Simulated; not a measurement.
System: InH, charge 0, multiplicity 3. SMILES: [InH]
Geometry: optimised at B3LYP-D3(BJ)/def2-TZVP.

Quantity: vertical ionisation energy (to the doublet state of charge +1; each state is the SCF solution reached for its spin), in eV. Frozen core in correlated methods unless marked; unrestricted references for open shells; no spin-orbit coupling. The frozen core is the preceding noble-gas configuration, with the filled d and f shells of earlier blocks. Elements after Kr use the def2 effective core potentials (scalar-relativistic). CBS marks a two-point X^-3 extrapolation of the correlation energy; Hartree-Fock from the larger set.

| level | program | vertical ionisation energy (eV) |
|---|---|---|
| r2SCAN/def2-TZVPD | unnamed code | 6.00 |

Task: What does CCSD(T)/CBS(def2-TZVPPD,def2-QZVPPD) give?

Result: 5.93 eV
